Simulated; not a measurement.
All-electron atom: the radium ion Ra3+ in [Hg] 6p4 7s1 (not the ground configuration). All-electron calculation, scalar-relativistic Kohn-Sham, PBE, spin-polarised, spherical densities, finite nucleus; open shells are filled with parallel spins first (spin-orbit coupling, left out, can overturn this in heavy ions); Fermi nuclear charge, rms radius 5.7211 fm. Program: a radial shooting solver on a logarithmic mesh with Libxc functionals.

Local quantities along the radius. ELF = 1/(1 + alpha^2) is the electron localisation function; alpha = (tau - tau_W)/tau_unif compares the Pauli kinetic energy density with that of the uniform gas (summed over spins). tau is taken from the large components.

```
   r/bohr * ELF (the largest magnitude, 0.999, reaches the edge; | marks zero)
  0.00171 |                                                      *
 0.002336 |                                                      *
 0.003192 |                                                      *
  0.00436 |                                                      *
 0.005957 |                                                     *
 0.008138 |                                                    *
  0.01112 |                                             *
  0.01519 |                           *
  0.02075 |                 *
  0.02835 |                          *
  0.03873 |                                       *
  0.05291 |                                    *
  0.07228 |                    *
  0.09875 |                         *
   0.1349 |                                      *
   0.1843 |                      *
   0.2518 |                      *
    0.344 |                                       *
   0.4737 |                        *
   0.6471 |                     *
   0.8841 |                                   *
    1.208 |                      *
     1.65 |                          *
    2.254 |                          *
     3.08 |               *
    4.207 |                                     *
    5.748 |                                                   *
    7.852 |                                                    *
```

On this mesh the ELF has minima near r = 0.021, 0.085, 0.22, 0.55, 1.4, 3.1 bohr, which separate the shells, and maxima near 0.045 (0.74), 0.13 (0.71), 0.34 (0.72), 0.88 (0.66), 1.9 (0.57).

Self-consistent cycle (total energy in hartree, residual of the potential): 1: -24937.56484, 2e+01; 2: -24956.32370, 1e+01; 3: -24960.67915, 1e+00; 4: -24960.41861, 5e-01; 5: -24960.44048, 6e-02; 6: -24960.44850, 9e-04; 7: -24960.44862, 2e-04; 8: -24960.44861, 4e-04; 9: -24960.44861, 5e-05; 10: -24960.44861, 2e-05; 11: -24960.44861, 3e-06; 12: -24960.44861, 9e-08; 13: -24960.44861, 2e-08; 14: -24960.44861, 6e-09.

Cost: the run behind this took 0.33 s of wall time on one thread of Intel Xeon Platinum 8488C. The host was shared with other jobs, which can slow a run.
